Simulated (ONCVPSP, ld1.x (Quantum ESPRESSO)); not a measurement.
# Pseudopotentials across the periodic table

Generated with ld1.x 7.5 (TM, RRKJ, ultrasoft, PAW), atompaw 4.2 or ONCVPSP 4.0.1. The cutoff is in Ry: for ld1.x and atompaw files where the sum of valence levels is converged to 10 mRy in a Bessel basis, for ONCV files where the hardest occupied wave has 1 mHa per electron of residual kinetic energy. The error is the largest all-electron minus pseudo excitation energy over each file’s own test configurations (ionisations up to +4, promotions, holes and added fractions of an electron), all of which were solved. The labels leave out finer settings (local radius, basis sizes, second energies), which also bear on the numbers. Spin-polarised tests are not counted. The rows are a selection from randomly drawn settings: files with unsolved tests, undetermined cutoffs or missed reference levels are left out.

A true bound ghost makes a file unfit for plane-wave use even where its test errors are small: the radial tests pick states by their node count and pass the ghost by.

| element | potential | cutoff (Ry) | largest error (meV) | bound ghosts |
| --- | --- | --- | --- | --- |
| N | ONCV, PBE, non-relativistic, rc 0.90/2.40/2.20 (spd), local smoothed, core correction no, reference 2s2 2p2.75, qcut 6.3/5.6/4.4, projectors 1/3/2 | 116 | +887 | none |
| Ca | ONCV, PW91, scalar-relativistic, rc 1.55/2.15/1.85 (spd), local smoothed, core correction yes, reference 3s2 3p6 4s1 4p1, qcut 7.7/7.1/6, projectors 2/3/2 | 46 | -0.5 | none |
| Sc | ONCV, LDA (Perdew-Zunger), scalar-relativistic, rc 3.40/3.70/1.95 (spd), local d, core correction yes, reference 3d1 4s1.75 4p0.25, qcut 2.1/2.5/8.3, projectors 1/3/0 | 49 | +65 | s |
| Fe | ONCV, LDA (Perdew-Wang 92), fully relativistic, rc 0.90/1.30/1.55 (spd), local smoothed, core correction yes, reference 3s2 3p6 3d6, qcut 7.7/12.4/8.9, projectors 3/2/3 | 648 | +71 | s |
| Ce | ONCV, PBE, scalar-relativistic, rc 2.15/2.95/2.45/1.80 (spdf), local smoothed, core correction yes, reference 4f1 5s2 5p6 5d1 6s2, qcut 4.8/5/4.1/10.7, projectors 3/2/2/2 | 92 | +503 | none |
| Ce | ONCV, PBE, scalar-relativistic, rc 2.75/2.15/4.00/1.15 (spdf), local smoothed, core correction no, reference 4f1 5s2 5p6 5d1 6s2, qcut 5.1/5.7/3.7/16.6, projectors 2/2/3/2 | 201 | +79 | s, p, d |
| Os | RRKJ, PBE, fully relativistic, rc 2.50/3.65/2.30 (spd), local s, core correction no, reference 5d7 6s1 6p0 | 30 | -129 | none |
| Am | ONCV, LDA (Perdew-Wang 92), non-relativistic, rc 2.95/2.25/2.40 (spd), local smoothed, core correction no, reference 6s2 6p6 6d1 7s0.5, qcut 4.5/6.6/3.6, projectors 2/2/2 | 27 | +4.1 | none |

Fill in the row for He: ONCV, PBE, scalar-relativistic, rc 0.55/0.55 (sp), local s, core correction no, reference 1s2, qcut 15.2/11.9, projectors 0/2.

cutoff 155 Ry, largest error +3.9 meV, bound ghosts: none.

Fill in the row for Tl: TM semilocal, PBE, scalar-relativistic, rc 2.15/2.50/1.75 (spd), local s, core correction no, reference 5d10 6s1.75 6p1.25.

cutoff 50 Ry, largest error -78 meV, bound ghosts: none.

Cost: 9 timed runs behind this needed 2.6 to 13 s of wall time each (median 4.8 s), on one thread (processor not recorded).
